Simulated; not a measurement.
Hg(CN)2 (HgC₂N₂). Charge 0, multiplicity 1. Geometry relaxed at B3LYP-D4/def2-SVP.

```xyz
5

Hg    0.001   -0.002    0.001
C     0.481    1.067    1.658
N     0.755    1.683    2.604
C    -0.480   -1.069   -1.657
N    -0.757   -1.679   -2.606
```

In the def2 sets Hg takes a core potential; there is no spin–orbit coupling.

Problem. Estimate the harmonic wavenumbers at RKS B3LYP-D4/def2-SVP (unscaled). Is this a minimum?

Solution. 77, 77, 248, 248, 363, 363, 426, 456, 2319, 2320 cm⁻¹. Yes, no mode is imaginary beyond noise. Zero-point energy 41.3 kJ/mol. Run time 28 s (4 threads of Intel Xeon Platinum 8259CL on a shared host).
